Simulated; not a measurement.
A CCSD(T) single point on `[BH2][Al]1[NH]C[N]1C`.

```yaml
crystal:
  periodic: [false, false, false]
  atoms:
    - {symbol: B, position_ang: [-0.561657, 0.325315, -3.051936]}
    - {symbol: Al, position_ang: [-0.179136, -0.338835, -1.076658]}
    - {symbol: N, position_ang: [0.058696, -1.819040, -0.117237]}
    - {symbol: C, position_ang: [0.238729, -1.023641, 1.091014]}
    - {symbol: N, position_ang: [0.084046, 0.323059, 0.560281]}
    - {symbol: C, position_ang: [0.195544, 1.428461, 1.450866]}
    - {symbol: H, position_ang: [-0.662579, 1.488391, -3.320529]}
    - {symbol: H, position_ang: [-0.690417, -0.432644, -3.970398]}
    - {symbol: H, position_ang: [0.112055, -2.816134, -0.047734]}
    - {symbol: H, position_ang: [1.233158, -1.164710, 1.550501]}
    - {symbol: H, position_ang: [-0.519845, -1.242924, 1.863275]}
    - {symbol: H, position_ang: [0.057758, 2.364914, 0.906112]}
    - {symbol: H, position_ang: [1.180374, 1.476822, 1.939971]}
    - {symbol: H, position_ang: [-0.559726, 1.401767, 2.251071]}
basis:
  gaussian: {orbitals: def2-SVP}
correlation: {method: ccsd_t}
```

```sh
$ dft run in.yaml --threads 4 --pin off --events-out ev --progress --plain
```

Output of the program, abridged:

```
Functional definition: HF
1296 factors; integrals over basis functions are off by at most 1.5e-3 eV
mean field evaluation 1: about -12393.5616 eV, gradient 4.2e1 eV
mean field evaluation 2: about -12393.6941 eV, gradient 4.2e1 eV
mean field evaluation 4: about -12398.3551 eV, gradient 4.2e0 eV
mean field evaluation 8: about -12398.4239 eV, gradient 2.5e-1 eV
mean field -12398.42416899 eV, -455.6336842566 hartree, gradient 9.1e-7 eV, S^2 0.000000; 0 other end points of the search recorded, 0 dependent functions left out
10 core orbitals not correlated: weight in the atoms' cores, before any rotation towards them, 1.000 or more for the frozen orbitals, at most 0.000 for the correlated occupied ones
reference -12398.42416899 eV, -455.6336842566 hartree; 16, 16 occupied and 102, 102 virtual orbitals, 1296 factors
second order -20.39489179 eV of doubles, -0.00000000 eV of singles
cycle   1  -21.36909979 eV  change   -9.7e-1 eV  update   1.1e-1
cycle   2  -21.97264857 eV  change   -6.0e-1 eV  update   3.5e-2
cycle   3  -22.12190209 eV  change   -1.5e-1 eV  update   2.4e-2
cycle   4  -22.11882328 eV  change    3.1e-3 eV  update   9.1e-3
cycle   5  -22.11482496 eV  change    4.0e-3 eV  update   6.0e-3
cycle   6  -22.11589354 eV  change   -1.1e-3 eV  update   2.8e-3
cycle   7  -22.11560033 eV  change    2.9e-4 eV  update   1.2e-3
cycle   8  -22.11541017 eV  change    1.9e-4 eV  update   5.3e-4
cycle   9  -22.11565524 eV  change   -2.5e-4 eV  update   1.9e-4
cycle  10  -22.11568292 eV  change   -2.8e-5 eV  update   9.3e-5
cycle  11  -22.11564255 eV  change    4.0e-5 eV  update   4.2e-5
cycle  12  -22.11566487 eV  change   -2.2e-5 eV  update   2.7e-5
cycle  13  -22.11567233 eV  change   -7.5e-6 eV  update   1.2e-5
perturbative correction -0.67976411 eV, -0.0249808703 hartree
Total energy: -12421.21960543 eV, -456.4714010944 hartree
```

Hardware: 4 threads of a server CPU on a shared host. Wall time 4.9 s, peak host memory 0.82 GiB.

The correlation energy is -22.795 eV, 3.0 % of it from (T); the T1 diagnostic reads 0.0159.

Hardware used for the timed run behind this: 4 threads of Arm Neoverse V2. The machine was shared with other jobs. The program was a development build.
